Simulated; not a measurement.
**Reading a saddle point**

A first-order saddle point of CH$_{3}$ClF$_{3}$Si, doublet, PBE0-D4/def2-TZVP, with one imaginary mode of 796i cm⁻¹:

```xyz
9
angstrom
H -0.0068 0.0323 0.0980
Si 0.6493 -1.4280 0.0710
Cl 0.7658 -2.0169 -1.8896
C -0.6747 1.5085 0.0701
F -1.8679 1.4193 -0.4842
F -0.7771 1.9447 1.3121
F 0.1019 2.3080 -0.6345
H 2.0163 -1.3830 0.6441
H -0.2069 -2.3848 0.8130
```

Basis: def2-TZVPP and def2-QZVPP; cores frozen in the correlated methods; orbitals are unrestricted. Extrapolation: Hartree–Fock as exp(−7.88 √X), correlation as X^−2.97.

Which contacts change along the imaginary mode, and what lies on either side? (Judge from chemistry; the calculation decides.)

The calculation gives: The step is CF₃ ([F][C]([F])[F]) + SiH₃Cl ([SiH3][Cl]) → CHF₃ ([F][CH]([F])[F]) + SiH₂Cl ([SiH2][Cl]), with the molecules in contact on both sides. Shortening one way: H1–C4; lengthening the same way: H1–Si2.
| pair | one side (Å) | saddle (Å) | other side (Å) |
| --- | --- | --- | --- |
| H1–C4 | 3.23 | 1.62 | 1.09 |
| H1–Si2 | 1.48 | 1.60 | 4.00 |

Which side is lower, and how far does the saddle lie above each? (To be estimated.)

By the calculation: The side with H1–C4 short is lower by 17.60 kcal/mol; the saddle lies 26.01 kcal/mol above it and 8.40 kcal/mol above the other (CCSD(T) at an estimated basis limit (MP2 extrapolated from triple and quadruple zeta, plus CCSD(T) − MP2 in triple zeta); electronic energies).

No T1 diagnostic of these runs exceeds 0.015. ⟨S²⟩ of the unrestricted Hartree–Fock references: 0.75 to 0.77 (a pure state has 0.75). The end structure is not quite a true minimum (one mode of 51i cm⁻¹).

Radical steps of this kind take place in plasma deposition and etching.

Labels in which every atom is bracketed show which atoms are joined, not bond orders.

For scale, one of the runs: CCSD(T)/def2-TZVPP, 250 basis functions (an equivalent command: `dft run in.yaml --threads 2 --backend cuda`). Time: 12 s of wall clock on 2 CPU threads and a share of one NVIDIA H100; the host was shared. Peak host memory: 0.88 GiB.
